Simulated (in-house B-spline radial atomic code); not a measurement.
The outermost shell (largest non-relativistic mean radius) with and without relativity; Dirac values are averaged over j. Computed with a radial B-spline atomic code at the basis-set limit: non-relativistic Hartree-Fock and Dirac-Hartree-Fock, averages of the configuration (point nuclei without relativity, finite nuclei with it).

For ions that NIST doesn't list, the configuration is carried over from the isoelectronic series.

```tsv
ion	configuration	outermost shell	radius non-relativistic (bohr)	radius Dirac (bohr)	radius change (%)	level non-relativistic (eV)	level Dirac (eV)	spin-orbit splitting (eV)
Ge6+	[Ar] 3d8	3d	0.65059	0.65237	0.27361	-150.121	-149.31	0.70811
Ru6+	[Kr] 4d2	4d	1.2602	1.2676	0.58844	-93.174	-92.319	0.50733
Am6+	[Rn] 5f3	6p	1.6158	1.5392	-4.7386	-94.470	-99.036	15.038
Og6+	[Rn] 5f14 6d10 7s2	7s	2.1219	1.6846	-20.612	-71.117	-92.678	-
```

Run times: 8 timed runs behind this took 0.07 to 2.8 s of wall time each (median 0.62 s), on one thread (processor not recorded).
